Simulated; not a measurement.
Geometry (Å), basis def2-TZVP:
```xyz
3

Si    -0.01748     0.01787     0.74815
Cl     1.14481     1.35056    -0.31393
Cl    -1.13042    -1.36528    -0.30220
```

Output of a run of the program:

```
WARN dft: RAYON_NUM_THREADS=1 ignored (pool sized by the plan → 1); use --threads N
Functional definition: PBE
integrals: 0.04 GiB planned
764 factors; their error is unknown
mean field: 0.33 GiB planned
mean field evaluation 1: about -32908.7228 eV, gradient 1.1e1 eV
mean field evaluation 2: about -32908.6373 eV, gradient 1.3e1 eV
mean field evaluation 4: about -32909.3945 eV, gradient 5.4e-1 eV
mean field evaluation 8: about -32909.3900 eV, gradient 6.7e-2 eV
mean field evaluation 16: about -32909.3900 eV, gradient 1.9e-5 eV
mean field -32909.38998391 eV, -1209.3977751229 hartree, gradient 1.9e-5 eV, S^2 2.002827; 0 other end points of the search recorded, 0 dependent functions left out
the calculation of the forces begins
reference -32909.39001779 eV, -1209.3977763679 hartree; 25, 23 occupied and 86, 88 virtual orbitals, 764 factors
relax step   1: F+E_penalty+E_count = -32909.38998391 eV  Δ(F+E_penalty+E_count) = +0.000e0 eV  max|allowed force component| = 2.803e-2 eV/Å  Δτ_max = 0.0000 Å  (27 SCF iters, accepted)
these checks for a lower state are left out or cut short: starts, cluster_reference, orbital_swaps, neighbouring_geometries, increment
integrals: 0.04 GiB planned
764 factors; their error is unknown
mean field: 0.33 GiB planned
mean field -32909.39021621 eV, -1209.3977836598 hartree, gradient 4.9e-5 eV, S^2 2.002842; 0 other end points of the search recorded, 0 dependent functions left out
the calculation of the forces begins
reference -32909.39025012 eV, -1209.3977849059 hartree; 25, 23 occupied and 86, 88 virtual orbitals, 764 factors
relax step   2: F+E_penalty+E_count = -32909.39021621 eV  Δ(F+E_penalty+E_count) = -2.323e-4 eV  max|allowed force component| = 2.365e-3 eV/Å  Δτ_max = 0.0073 Å  (28 SCF iters, accepted)
integrals: 0.04 GiB planned
764 factors; their error is unknown
mean field: 0.33 GiB planned
mean field evaluation 32: about -32909.3902 eV, gradient 8.7e-2 eV
mean field -32909.39021621 eV, -1209.3977836598 hartree, gradient 4.9e-5 eV, S^2 2.002842; 1 other end points of the search recorded, 0 dependent functions left out
the calculation of the forces begins
reference -32909.39025012 eV, -1209.3977849059 hartree; 25, 23 occupied and 86, 88 virtual orbitals, 764 factors
Total energy: -32909.39025012 eV, -1209.3977849059 hartree
Atom 0 at    -0.017351     0.017745     0.742786 Å, force    -0.000053     0.000054     0.002275 eV/Å
Atom 1 at     1.149128     1.355851    -0.311269 Å, force     0.001985     0.002311    -0.001148 eV/Å
Atom 2 at    -1.134861    -1.370442    -0.299490 Å, force    -0.001932    -0.002365    -0.001128 eV/Å
Dipole moment:    -0.002891     0.002957     0.123760 e Å
```

Problem. Write an input that produces this run.

Solution. The run is of triplet SiCl2, an excited state (the ground state is a singlet). Several inputs could match; the one computed here: 
Input:
```yaml
crystal:
  periodic: [false, false, false]
  atoms:
    - {symbol: Si, position_ang: [-0.01747651, 0.01787335, 0.74815160]}
    - {symbol: Cl, position_ang: [1.14481131, 1.35055980, -0.31392892]}
    - {symbol: Cl, position_ang: [-1.13041889, -1.36527904, -0.30219592]}
basis:
  gaussian:
    orbitals: def2-TZVP
hamiltonian:
  xc: {name: PBE}
magnetization: {spin_polarized: true, initial_magnetization: 2}
relax: {f_tol: 0.003, max_steps: 100}
```
